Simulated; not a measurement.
Reactions of C₂H₅FOSe, SMILES `OC[Se]CF`.

Program: an electronic-structure code. Geometries: PBE0-D4/def2-TZVP. ΔE: electronic, gas phase. CCSD(T)/CBS is the MP2 limit (def2-TZVPP, def2-QZVPP) plus CCSD(T) − MP2 in def2-TZVPP, frozen cores. This one scheme is used for every species, atoms too. Functionals use def2-TZVPP. B3LYP here is the variant with VWN-RPA as its local correlation; programs differ in this. Open shells (•) are unrestricted, without spin–orbit coupling. Spin–orbit coupling would lower the free atoms: a little for C, F, O; clearly for Se. Bonds to Se are less sure, by a few kJ/mol each and by 10 to 20 or more in all where they break to atoms, as the def2 sets lack core-valence functions. Scalar relativity is left out up to krypton. One conformer a species, not always the lowest. Close contacts that the SMILES don't draw, and that count in the energies: Al···F 2.01 Å in `FC[Se][AlH2]`.

```
                                               reaction  HF/CBS(def2) (kJ/mol)  r2SCAN-D4 (kJ/mol)  B3LYP-D4 (kJ/mol)  PBE-D4 (kJ/mol)
               `OC[Se]CF` + `CCO` → `CCOCF` + `OC[SeH]`                    -18                  -2                 -2                3
                              `OC[Se]CF` → `C[Se]C(O)F`                    -28                 -25                -23              -22
                    `OC[Se]CF` + CH₄ → `C[Se]CO` + `CF`                      3                  20                 16               20
                     `OC[Se]CF` + H₂ → `OC[SeH]` + `CF`                    -80                 -42                -48              -39
                 `OC[Se]CF` + `BC` → `CB[Se]CF` + CH₃OH                   -113                -118               -114             -117
                           `OC[Se]CF` → `CC(O)(F)[SeH]`                    -58                 -62                -53              -53
               `OC[Se]CF` → 2 C• + F• + 5 H• + O• + Se•                   2460                3597               3574             3698
`OC[Se]CF` + `[SiH3][SeH]` → `FC[Se][SiH3]` + `OC[SeH]`                     15                  16                 14               14
         `OC[Se]CF` + `[AlH3]` → `FC[Se][AlH2]` + CH₃OH                   -158                -151               -143             -138
                `OC[Se]CF` + `C=C` → `C=C[Se]CO` + `CF`                      2                   1                  1                1
```

(1) Give the CCSD(T)/CBS values in the same order. (Best estimate.)

Largest T1 diagnostic: 0.012, for `CB[Se]CF`.

Results:

(1) Computed: 2, -25, 13, -47, -120, -58, 3591, 16, -157, 1 kJ/mol.

Wall-clock times of runs on species here (2 to 12 atoms): PBE-D4/def2-TZVPP single point (19 runs), 0.1 to 8.5 s each; B3LYP-D4/def2-TZVPP single point (19 runs), 0.1 to 15 s each; r2SCAN-D4/def2-TZVPP single point (19 runs), 0.2 to 13 s each; MP2/def2-QZVPP single point (12 runs), 7.5 to 79 s each; PBE0-D4/def2-TZVP relaxation (19 runs), 0.15 s to 2.5 min each; CCSD(T)/def2-TZVPP single point (19 runs), 0.1 s to 6.7 min each. They ran on 2 to 4 threads of various AMD EPYC, Arm Neoverse and Intel Xeon processors (where recorded). Some hosts were shared, and the program was a development build.
